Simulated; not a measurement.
The numbers below are computed, except where a source is named.
Species: Pa4+. Configuration: [Rn] 5f1.

Level of theory: Dirac Kohn-Sham, PBE, spin-unpolarised, spherical densities, point nucleus; open shells fill j = l - 1/2 first (a radial shooting solver on a logarithmic mesh with Libxc functionals).

Energy parts (eV):
part                       energy
total                  -742858.88
kinetic                 906353.74
electron-nucleus      -1910820.05
Hartree                 274340.83
exchange-correlation    -12733.40

Orbitals (lengths in bohr, moments of r in powers of bohr; r(90%) holds 90 % of the orbital's charge):
| orbital | occ. | eigenvalue (eV) | r(90%) |
|---|---|---|---|
| 1s1/2 | 2 | -112831.6 | 0.0256 |
| 2s1/2 | 2 | -21014.41 | 0.0908 |
| 2p1/2 | 2 | -20252.10 | 0.0788 |
| 2p3/2 | 4 | -16624.56 | 0.0922 |
| 3s1/2 | 2 | -5312.242 | 0.221 |
| 3p1/2 | 2 | -4967.117 | 0.213 |
| 3p3/2 | 4 | -4133.709 | 0.238 |
| 3d3/2 | 4 | -3587.306 | 0.213 |
| 3d5/2 | 6 | -3417.354 | 0.220 |
| 4s1/2 | 2 | -1371.533 | 0.466 |
| 4p1/2 | 2 | -1216.802 | 0.470 |
| 4p3/2 | 4 | -1000.751 | 0.521 |
| 4d3/2 | 4 | -754.3410 | 0.531 |
| 4d5/2 | 6 | -714.5121 | 0.546 |
| 4f5/2 | 6 | -391.0527 | 0.559 |
| 4f7/2 | 8 | -380.7843 | 0.567 |
| 5s1/2 | 2 | -331.1502 | 0.963 |
| 5p1/2 | 2 | -271.7334 | 1.01 |
| 5p3/2 | 4 | -221.3607 | 1.12 |
| 5d3/2 | 4 | -134.5220 | 1.29 |
| 5d5/2 | 6 | -127.0501 | 1.33 |
| 6s1/2 | 2 | -80.9803 | 2.09 |
| 6p1/2 | 2 | -63.3232 | 2.32 |
| 6p3/2 | 4 | -54.1850 | 2.59 |
| 5f5/2 | 1 | -38.1552 | 2.16 |
| 5f7/2 | 0 | -37.3051 | 2.21 |
| 6d3/2 | 0 | -32.6251 | 3.40 |
| 6d5/2 | 0 | -31.6452 | 3.50 |
| 7s1/2 | 0 | -29.7698 | 4.32 |
| 7p1/2 | 0 | -24.5714 | 4.84 |
| 7p3/2 | 0 | -22.3544 | 5.24 |

The highest occupied level is 5f5/2 at -38.155 eV. For comparison, the ionisation energy in NIST's Atomic Spectra Database is 44.3 eV (theoretical). In exact Kohn-Sham theory the highest level is minus the ionisation energy, but local and semilocal functionals leave it too shallow, through self-interaction and a potential that decays too fast; potentials with the right tail come closer. The density falls to 0.001 e/bohr^3 at r = 3.47 bohr.

Beside tabulated values, note that spin-unpolarised runs miss the spin-polarisation part of the exchange energy of open shells.

Timing: the run behind this took 0.22 s on one thread of Arm Neoverse V2. The host was shared with other jobs.
